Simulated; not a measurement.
Values are calculated unless marked as measured or tabulated.
Fractional charge and spin in the 6d shell of roentgenium: the spin-up occupation runs from 4 to 5 and the spin-down occupation from 4 to 5; the fullest corner is Rg, [Rn] 5f14 7s(up 0.5, down 0.5) 6d(up 5, down 5). Code: a radial shooting solver on a logarithmic mesh with Libxc functionals. Model: scalar-relativistic Kohn-Sham, LDA (Slater exchange, Perdew-Wang correlation), spin-polarised, spherical densities, point nucleus. Energy (eV) above the fullest corner. The planes named below are the two flat planes that join the four corners, with an edge along up + down = one added electron.

down \ up,4,4.5,5
4,33.198,20.877,11.254
4.5,20.877,11.376,4.430
5,11.254,4.430,0.000

Corners above the fullest one (they belong to Rg+ and the next ion): (up 5, down 4) 11.254 eV, (up 4, down 5) 11.254 eV, (up 4, down 4) 33.198 eV. With half an added electron in each spin the energy lies 0.122 eV from the planes, and with half an added electron in spin up alone -1.349 eV. The planes are only a guide here: the flat-plane condition holds for ground states with one frontier orbital, while this shell is degenerate and averaged over m.

Run times: 6 timed runs behind this took 0.3 to 0.37 s of wall time each (median 0.32 s), on one thread (processor not recorded).
